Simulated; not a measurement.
Values are calculated unless marked as measured or tabulated.
Species: Ta19+. Configuration: [Kr] 4d10 4f8 (the NIST ground configuration). Code: a radial shooting solver on a logarithmic mesh with Libxc functionals. Model: scalar-relativistic Kohn-Sham, SCAN, spin-polarised, spherical densities, finite nucleus; open shells are filled with parallel spins first (spin-orbit coupling, left out, can overturn this in heavy ions); meta-GGA in the generalised Kohn-Sham scheme; Fermi nuclear charge, rms radius 5.3507 fm.

Unscreened Slater integrals over Kohn-Sham orbitals (cm^-1). They are taken over the spin-up orbitals.

\begin{tabular}{lr}
integral & value \\ \hline
F0(4f,4f) & 392800 \\
F2(4f,4f) & 201520 \\
F4(4f,4f) & 129860 \\
F6(4f,4f) & 94469 \\
F0(4f,4d) & 393810 \\
F2(4f,4d) & 197490 \\
F4(4f,4d) & 128440 \\
G1(4f,4d) & 222820 \\
G3(4f,4d) & 146320 \\
G5(4f,4d) & 105350 \\
F0(4f,4p) & 402080 \\
F2(4f,4p) & 204570 \\
G2(4f,4p) & 175770 \\
G4(4f,4p) & 124510 \\
F0(4d,4d) & 399290 \\
F2(4d,4d) & 204460 \\
F4(4d,4d) & 137980 \\
F0(4d,4p) & 407210 \\
F2(4d,4p) & 210170 \\
G1(4d,4p) & 265440 \\
G3(4d,4p) & 167850 \\
F0(4p,4p) & 416290 \\
F2(4p,4p) & 218540 \\
\end{tabular}

Derived for the open shells (J is the average intra-shell exchange parameter used in DFT+U). 4f: F4/F2 = 0.644, F6/F2 = 0.469, J = (286 F2 + 195 F4 + 250 F6)/6435 = 16560 cm^-1.

Timing: the calculation behind this needed 0.19 s of wall time on one thread (processor not recorded).
